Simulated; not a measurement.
Results of a calculation; reference values are marked as such.
Correlation energies from several functionals, in hartree. Species: Fr [Rn] 7s1; Am2+ [Rn] 5f7; Ca+ [Ar] 4s1. Code: a radial shooting solver on a logarithmic mesh with Libxc functionals. Model: non-relativistic Kohn-Sham, exchange-only B88, spin-polarised, spherical densities, point nucleus. Every spin shell is full or empty, so the densities are truly spherical. Functionals are evaluated on that one density, not self-consistently.

functional,Fr,Am2+,Ca+
PW92,-9.0757,-9.9550,-1.5354
PZ,-9.0863,-9.9588,-1.5325
PBEsol,-6.0015,-6.6236,-0.87012
LYP,-4.7023,-5.1158,-0.80391
P86,-6.0344,-6.6539,-0.85533
PW91,-5.7534,-6.3608,-0.82066
AM05,-8.5618,-9.4173,-1.3970
TPSS,-5.3620,-5.9351,-0.75108
r2SCAN,-5.4168,-6.0031,-0.74996

Cost: 3 timed runs behind this took 0.2 to 0.47 s of wall time each, on one thread (processor not recorded).
